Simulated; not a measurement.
One elementary step

Start structure (SiH6Se, singlet), relaxed at PBE0-D4/def2-TZVP:

| atom | x (Å) | y (Å) | z (Å) |
| --- | --- | --- | --- |
| Si1 | -0.4598 | -0.7442 | -1.1476 |
| H2 | -0.9471 | -1.0896 | 0.2116 |
| H3 | 1.0025 | -0.9773 | -1.2355 |
| H4 | -1.1508 | -1.6117 | -2.1391 |
| H5 | -0.7700 | 0.6752 | -1.4489 |
| H6 | 1.1776 | 0.3426 | 2.4003 |
| Se7 | 1.2546 | 1.4975 | 1.4992 |
| H8 | -0.1067 | 1.9077 | 1.8600 |

The step: H₂Se + SiH₄ → SiH₄Se ([SiH3][SeH]) + H₂; bonds formed: Si1–Se7, H2–H6; bonds broken: Si1–H2, H6–Se7. Basis: def2-TZVPP and def2-QZVPP; cores frozen in the correlated methods. Filled d shells of the heavier atoms are correlated. The def2 sets are not built for correlating such inner shells, so the correlated values are less sure here. Extrapolation: Hartree–Fock as exp(−7.88 √X), correlation as X^−2.97. Energies below are by CCSD(T) at an estimated basis limit (MP2 extrapolated from triple and quadruple zeta, plus CCSD(T) − MP2 in triple zeta).

Task: What are the electronic barrier and the energy of the step, from the start structure to the end structure? (An estimate is asked for; the value comes from the calculation.)

Result: By the calculation: Barrier 49.56 kcal/mol; step energy -8.78 kcal/mol (downhill); reverse barrier, their difference, 58.34 kcal/mol. Barrier and step energy count from the start structure, the reverse barrier from the end structure.

The saddle point: One imaginary mode of 1193i cm⁻¹.
```csv
pair,start (Å),saddle (Å),end (Å)
Si1–Se7,3.87,2.68,2.28
H2–H6,3.37,0.96,0.75
Si1–H2,1.48,1.71,3.92
H6–Se7,1.47,1.85,3.30
```

Zero-point energy (harmonic, PBE0-D4): ZPE is 28.82 kcal/mol at the start and 28.52 kcal/mol at the saddle, so the barrier goes from 49.56 to 49.26 kcal/mol.

No T1 diagnostic of these runs exceeds 0.012.

Labels in which every atom is bracketed show which atoms are joined, not bond orders.

For scale, one of the runs: CCSD(T)/def2-TZVPP, 174 basis functions, launched by `dft run in.yaml --threads 2 --pin off --events-out ev --progress --plain --max-ram 4352MiB`. The run took 39 s on 2 CPU threads of an Arm Neoverse V1 (shared host), with 1.5 GiB of host memory at its peak.
